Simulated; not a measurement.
Here is a job for the program.
Input:
```yaml
crystal:
  periodic: [false, false, false]
  atoms:
    - {symbol: C, position_ang: [0.08133729, 1.12203680, -0.12550724]}
    - {symbol: S, position_ang: [-0.07291609, -0.56203814, 0.13309778]}
    - {symbol: H, position_ang: [0.80181200, -0.95782336, -0.79481219]}
    - {symbol: H, position_ang: [-0.53276719, 1.73924269, 0.49787221]}
    - {symbol: H, position_ang: [0.40958879, 1.47897019, -1.07958105]}
basis:
  gaussian:
    orbitals: aug-cc-pVDZ
hamiltonian:
  xc: pbe0
magnetization: {spin_polarized: true, initial_magnetization: 1}
```

**Question.** What does this run give for the number of basis functions, <S^2>, total energy?

**Answer.** 
The number of basis functions is 77 and the <S^2> is 0.756. The total energy is -437.8563 Eh.
